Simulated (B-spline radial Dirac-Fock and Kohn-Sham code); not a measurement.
## What relativity does to the binding energies of Fr²⁸⁺

System: the Fr²⁸⁺ ion in the configuration [Kr] 4d10 4f13.

Both columns are ΔSCF binding energies of the configuration average from a radial finite-basis atomic code: non-relativistic Hartree-Fock with a point nucleus, and Dirac-Fock with a finite nucleus and the Coulomb interaction alone, averaged over the two j levels with weights 2j+1.

```
shell  Hartree-Fock (eV)  Dirac-Fock (eV)  shift (eV)  shift (%)
   1s            90772.9         102573.9   +11801.02     +13.00
   2s            16315.1          19549.0    +3233.93     +19.82
   2p            15755.5          16871.6    +1116.13      +7.08
   3s             4640.5           5476.4     +835.90     +18.01
   3p             4371.3           4699.4     +328.03      +7.50
   3d             3875.4           3863.8      -11.60      -0.30
   4s             1693.8           1929.7     +235.85     +13.92
   4p             1570.8           1665.1      +94.37      +6.01
   4d             1344.2           1347.9       +3.62      +0.27
   4f             1035.8           1019.8      -15.97      -1.54
```

Relativity binds 1s, 2s, 2p, 3s, 3p, 4s, 4p, 4d more strongly, among those listed most of all 2s in relative terms, and 3d, 4f more weakly, because the contracted s and p shells screen the nucleus better.

Values without a named source are computed, but for edge energies of neutral atoms, which are taken from tables.
